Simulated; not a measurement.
Correlation energies from several functionals, in hartree. Species: Be [He] 2s2; Li2+ 1s1; Ac71+ [Ar]. Method: non-relativistic Kohn-Sham, exchange-only PBE, spin-polarised, spherical densities, point nucleus; computed with a radial shooting solver on a logarithmic mesh with Libxc functionals. Every spin shell is full or empty, so the densities are truly spherical. Functionals are evaluated on that one density, not self-consistently.

| functional | Be | Li2+ | Ac71+ |
|---|---|---|---|
| PW92 | -0.22366 | -0.034127 | -2.4548 |
| VWN5 | -0.22440 | -0.034063 | -2.4617 |
| PZ | -0.22338 | -0.034253 | -2.4652 |
| Wigner | -0.18317 | 0 | -1.0052 |
| PBE | -0.084388 | -0.0061497 | -0.90933 |
| P86 | -0.092487 | 0.0044898 | -1.5532 |
| PW91 | -0.093164 | -0.0076768 | -1.1037 |
| AM05 | -0.19573 | -0.029797 | -2.2483 |
| OP (B88) | -0.099192 | 0 | -0.97236 |
| TPSS | -0.086032 | 0 | -0.91487 |
| revTPSS | -0.091671 | 0 | -0.92306 |
| SCAN | -0.083062 | 0 | -0.91912 |
| r2SCAN | -0.083241 | 0 | -0.92709 |
| B95 | -0.092008 | 0 | -1.5018 |
| Tao-Mo | -0.063615 | 0 | -0.86047 |

Timing: 3 timed runs behind this took 0.09 to 0.17 s of wall time each, on one thread (processor not recorded).
